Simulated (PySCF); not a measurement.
# 31P chemical shifts

- structure optimised with GFN2-xTB
- shieldings: GIAO PBE0/pcSseg-1
- program: PySCF 2.14
- equivalent nuclei averaged, a single conformation, no relativistic terms, in vacuum

Shieldings were converted by a linear fit to measured shifts: 31P: δ = 270.09 − 0.828σ (rms 18.1 ppm, 64 shifts vs H3PO4, solution or neat liquid). A few per cent of atoms miss by over 2 rms, more outside the fitted compound classes.

(1) Give the 31P shifts of `C=Cc1ccpc(C)p1`.

(2) Match the shifts 115.4, 33.6, 18.1, -25.8, -52.6, -289.6 ppm to `CCCCP(C)C`, `COCP(C)(C)=O`, `CC#C/P=C(\C)N(C)C`, `N#CCCP1CCCC1`, `C1C[SiH2]P[SiH2]1`, `CC[C@H](C)n1ccpc1`.

Results:

(1) 
| compound | environment | δ (ppm) |
| --- | --- | --- |
| [CH2:1]=[CH:2][c:3]1[cH:4][cH:5][p:6][c:7]([CH3:8])[p:9]1 | P9: phosphorus bonded to 2 C, in a 6-membered ring | 229.6 |
| [CH2:1]=[CH:2][c:3]1[cH:4][cH:5][p:6][c:7]([CH3:8])[p:9]1 | P6: phosphorus bonded to 2 C, in a 6-membered ring | 221.0 |

(2) 115.4: CC[C@H](C)n1ccpc1 (phosphorus bonded to 2 C, in a 5-membered ring); 33.6: CC#C/P=C(\C)N(C)C (phosphorus bonded to 2 C); 18.1: COCP(C)(C)=O (phosphorus bonded to 3 C, O); -25.8: N#CCCP1CCCC1 (phosphorus bonded to 3 C, in a 5-membered ring); -52.6: CCCCP(C)C (phosphorus bonded to 3 C); -289.6: C1C[SiH2]P[SiH2]1 (phosphorus bonded to 2 Si, H, in a 5-membered ring).

Cost: 7 timed runs behind this (PBE0/pcSseg-1 NMR shielding; inputs of 14 to 22 atoms) took 15 s to 2.6 min of wall time each (median 43 s), on one thread of various AMD EPYC, Arm Neoverse and Intel Xeon processors (where recorded). Some hosts were shared with other jobs, which can slow a run.
